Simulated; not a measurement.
Q: Coulomb parameter of the 4f shell of the praseodymium ion Pr+ in the model configuration [Xe] 4f2 6s1 6p1, as a second difference U = [E(n + 0.25) + E(n - 0.25) - 2 E(n)] / (0.25)^2 with all orbitals relaxed. "Bare": the charge of the atom changes with n. "Screened": the 6p shell takes up the change at fixed total charge, which measures U(4f,4f) + U(6p,6p) - 2 U(4f,6p). All-electron calculation, scalar-relativistic Kohn-Sham, SCAN, spin-unpolarised, spherical densities, finite nucleus; meta-GGA in the generalised Kohn-Sham scheme; Fermi nuclear charge, rms radius 4.8919 fm. Program: a radial shooting solver on a logarithmic mesh with Libxc functionals. Estimate both.

A: U(bare) = 15.316 eV, U(screened by 6p) = 8.130 eV, against the Slater integral F0(4f,4f) = 24.655 eV with frozen orbitals.

Cost: 5 timed runs behind this took 0.16 to 0.25 s of wall time each (median 0.18 s), on one thread (processor not recorded).
